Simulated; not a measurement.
Reactions of `C[SiH2][CH2][AlH2]`.

Computed with an electronic-structure code on PBE0-D4/def2-TZVP structures; ΔE is electronic, products minus reactants. CCSD(T)/CBS is the MP2 limit (def2-TZVPP, def2-QZVPP) plus CCSD(T) − MP2 in def2-TZVPP, frozen cores. This one scheme is used for every species. Functionals use def2-TZVPP. B3LYP here is the variant with VWN-RPA as its local correlation; programs differ in this. For Ge outer-core shells are correlated without core-valence functions, which leaves a few kJ/mol of doubt a bond. Scalar relativity is left out up to krypton. Each species was taken in one conformer, which may not be the lowest. Close contacts that the SMILES don't draw, and that count in the energies: Al···F 2.01 Å in `FC[SiH2][NH][AlH2]`.

```
                                                                                         reaction  CCSD/CBS(def2) (kJ/mol)  HF/CBS(def2) (kJ/mol)  B3LYP-D4 (kJ/mol)
                                          `C[SiH2][CH2][AlH2]` + NH₃ → `C[SiH2]N` + `[CH3][AlH2]`                      -35                    -51                -36
`C[SiH2][CH2][AlH2]` + `[AlH2][C@H]1C[Si@@H]1S` → `C[SiH2][CH2][AlH][SH]` + `[AlH2][CH]1C[SiH2]1`                      -71                    -68                -69
    `C[SiH2][CH2][AlH2]` + `F[SiH]([SiH3])[SiH3]` → `C[SiH2][SiH](F)[SiH3]` + `[AlH2][CH2][SiH3]`                        2                      1                  2
                        `C[SiH2][CH2][AlH2]` + `N[SiH](O)O` → `C[SiH2]N[SiH](O)O` + `[CH3][AlH2]`                      -49                    -60                -50
                     `C[SiH2][CH2][AlH2]` + `[OH][Ge][SH]` → `C[S][Ge][OH]` + `[AlH2][CH2][SiH3]`                       56                     54                 54
                                    `C[SiH2][CH2][AlH2]` + `CCNC` → `CC[N](C)[AlH2]` + `C[SiH2]C`                      -81                    -76                -86
                           `C[SiH2][CH2][AlH2]` + `N[SiH2]CF` → `FC[SiH2][NH][AlH2]` + `C[SiH2]C`                     -122                   -123               -119
                                        `C[SiH2][CH2][AlH2]` + `NCS` → `NC[S][AlH2]` + `C[SiH2]C`                     -106                   -109               -108
                `C[SiH2][CH2][AlH2]` + `N[SiH2]O[SiH3]` → `C[SiH2]O[SiH2]N` + `[AlH2][CH2][SiH3]`                       -8                     -8                 -8
                                            `C[SiH2][CH2][AlH2]` + `SS` → `C[SiH2]CSS` + `[AlH3]`                       58                     60                 51
```

**Question.** Give the CCSD(T)/CBS values in the same order. (An estimate is asked.)

**Answer.** Computed: -32, -71, 2, -47, 55, -82, -123, -107, -8, 55 kJ/mol.

Largest T1 diagnostic: 0.015, for `[OH][Ge][SH]`.

Wall-clock times of runs on species here (4 to 15 atoms): PBE0-D4/def2-TZVPP single point (26 runs), 0.35 to 13 s each on 2 to 4 threads, plus one NVIDIA H100 GPU for 2 of the runs; B3LYP-D4/def2-TZVPP single point (26 runs), 0.5 to 11 s each on 2 to 4 threads, plus one NVIDIA H100 GPU for 2 of the runs; CCSD(T)/def2-QZVPP single point (6 runs), 4.9 s to 6.2 min each on 2 threads, plus one NVIDIA H100 GPU for 2 of the runs; MP2/def2-QZVPP single point (20 runs), 3.6 to 42 s each on 2 to 4 threads, plus one NVIDIA H100 GPU for 2 of the runs; CCSD(T)/def2-TZVPP single point (26 runs), 0.85 s to 16 min each on 2 to 4 threads, plus one NVIDIA H100 GPU for 4 of the runs; PBE0-D4/def2-TZVP vibrational analysis (18 runs), 6 s to 3.9 min each on 2 to 4 threads. They ran on various AMD EPYC, Arm Neoverse and Intel Xeon processors (where recorded). Some hosts and some GPUs were shared, and the program was a development build.
